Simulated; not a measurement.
Re II, 74 electrons, occupied as [Xe] 4f14 5d5 6s1.

All-electron calculation, Dirac Kohn-Sham, PBEsol, spin-unpolarised, spherical densities, finite nucleus; open shells fill j = l - 1/2 first; Fermi nuclear charge, rms radius 5.3698 fm. Program: a radial shooting solver on a logarithmic mesh with Libxc functionals.

Energy parts (eV):
| part | energy |
|---|---|
| total | -454697.42 |
| kinetic | 513885.93 |
| electron-nucleus | -1136894.84 |
| Hartree | 177231.05 |
| exchange-correlation | -8919.55 |

Orbitals (lengths in bohr, moments of r in powers of bohr; r(90%) holds 90 % of the orbital's charge):
orbital,occ.,eigenvalue (eV),<r^2>,r(90%)
1s1/2,2,-71513.33,0.0004483,0.0329
2s1/2,2,-12397.39,0.006823,0.118
2p1/2,2,-11866.69,0.004861,0.104
2p3/2,4,-10427.89,0.006059,0.115
3s1/2,2,-2875.407,0.04451,0.290
3p1/2,2,-2637.733,0.04078,0.281
3p3/2,4,-2325.322,0.04733,0.302
3d3/2,4,-1924.723,0.03660,0.275
3d5/2,6,-1856.881,0.03840,0.281
4s1/2,2,-605.4226,0.2194,0.633
4p1/2,2,-506.1753,0.2257,0.648
4p3/2,4,-433.1976,0.2607,0.696
4d3/2,4,-269.9378,0.2824,0.740
4d5/2,6,-256.4524,0.2954,0.756
4f5/2,6,-50.9147,0.4133,0.948
4f7/2,8,-48.4025,0.4267,0.964
5s1/2,2,-92.3993,1.210,1.49
5p1/2,2,-62.3888,1.468,1.66
5p3/2,4,-51.4088,1.748,1.81
5d3/2,4,-13.3063,3.950,2.86
5d5/2,1,-12.3870,4.269,2.98
6s1/2,1,-12.6201,9.250,4.18
6p1/2,0,-7.5214,14.58,5.31
6p3/2,0,-6.6433,17.29,5.77

The highest occupied level is 5d5/2 at -12.387 eV. Summed over all electrons, <r^2> = 53.18 bohr^2, which gives a Langevin (diamagnetic) susceptibility term of -42.1 x 10^-6 cm^3/mol. The electron density at the nucleus is 1.545e+06 e/bohr^3. For comparison, the ionisation energy in NIST's Atomic Spectra Database is 16.6 eV (semi-empirical). In exact Kohn-Sham theory the highest level is minus the ionisation energy, but local and semilocal functionals leave it too shallow, through self-interaction and a potential that decays too fast; potentials with the right tail come closer.

Beside tabulated values, note that spin-unpolarised runs miss the spin-polarisation part of the exchange energy of open shells.

Time and hardware: the calculation behind this took 0.25 s of wall time on one thread (processor not recorded).
